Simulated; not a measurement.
Compare A (`N/C=C/[SiH3]`) with its isomer B (`CC1N[SiH2]1`).

Program: an electronic-structure code. Geometries: PBE0-D4/def2-TZVP. ΔE: electronic, gas phase. CBS: MP2 limit from def2 TZ/QZ plus the TZ coupled-cluster correction, frozen cores. Functionals use def2-TZVPP. One conformer a species, not always the lowest.

(1) Which isomer does CCSD(T)/CBS put lower? Give the gap. (An estimate is asked.)

(2) Give E(B) − E(A) in kJ/mol with BLYP-D4, r2SCAN-D4, ωB97M-V, CCSD/def2-TZVPP, CCSD(T)/def2-SVP, HF/def2-TZVPP, MP2/def2-TZVPP. (Estimate.)

(3) Does the order hold for the free energy at 298.15 K (harmonic terms from PBE0-D4)? (An estimate is asked.)

Largest T1 diagnostic: 0.012.

## Answers

(1) Computed: A, by 35.0 kJ/mol.

(2) Computed: BLYP-D4 51.5, r2SCAN-D4 38.1, ωB97M-V 35.6, CCSD/def2-TZVPP 37.8, CCSD(T)/def2-SVP 46.9, HF/def2-TZVPP 65.5, MP2/def2-TZVPP 29.6. None reverses the order clearly.

(3) The program gave: Yes: G(B) − G(A) = +43.6 kJ/mol, for one conformer each.

In def2-TZVPP, CCSD(T) changes the Hartree–Fock value by −29.0 kJ/mol (the triples alone add −1.3 kJ/mol) and MP2 changes it by −35.9 kJ/mol. At CCSD(T), def2-SVP lies +11.9 kJ/mol from the extrapolated value and def2-TZVPP +1.5 kJ/mol.

Wall-clock times of runs on species here (11 atoms): BLYP-D4/def2-TZVPP single point (2 runs), 2.4 to 3.1 s each; CCSD(T)/def2-TZVPP single point (2 runs), 5.3 to 8 min each. They ran on 2 threads of Arm Neoverse V1 or Arm Neoverse V2. The hosts were shared with other jobs. The program was a development build.
